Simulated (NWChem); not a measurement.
Species: Al₂H₂O₂Cl₄; SMILES of its parts [OH][Al]([Cl])[Cl].[OH][Al]([Cl])[Cl]

```xyz
10

Al     0.0000     1.4142     0.0000
Al     0.0000    -1.4142     0.0000
O      0.0062     0.0000     1.2029
H      0.4729     0.0000     2.0514
Cl     1.8089     2.4883     0.1163
Cl    -1.8089     2.4883    -0.1163
O     -0.0063     0.0000    -1.2029
H     -0.4728     0.0000    -2.0515
Cl     1.8089    -2.4883     0.1163
Cl    -1.8089    -2.4883    -0.1163
```
Atoms are numbered in this order, from 1.

Level: B3LYP/6-31G* (spherical d) (NWChem), optimised geometry, unscaled harmonic frequencies. B3LYP is NWChem's, with the RPA form of VWN correlation.

Task: List the harmonic frequencies with IR intensities, and the thermochemistry.

Result: 
```
frequency (cm⁻¹)  IR intensity (km/mol)
----------------  ---------------------
41                                  2.3
54                                  0.0
102                                 0.0
131                                 0.0
140                                37.9
151                                23.3
151                                 0.0
201                                 0.0
240                                67.4
279                                 0.0
351                               183.2
383                                 0.0
419                                27.8
510                                 0.0
546                                 0.0
585                                 0.0
599                               322.5
617                               334.4
650                               262.3
695                                 0.0
934                                 0.0
953                               511.8
3808                                0.0
3809                              317.5
```

```yaml
zero_point_energy: 23.4 kcal/mol
thermal correction to the enthalpy at 298.15 K (with zero-point energy): 31.2 kcal/mol
heat capacity Cv: 37.5 cal/(mol K)
entropy at 298.15 K and 1 atm (symmetry number 2): 109.0 cal/(mol K)
dipole_moment: 0.00 D
```

Rigid rotor and harmonic oscillator; modes under 100 cm⁻¹ make the entropy uncertain.
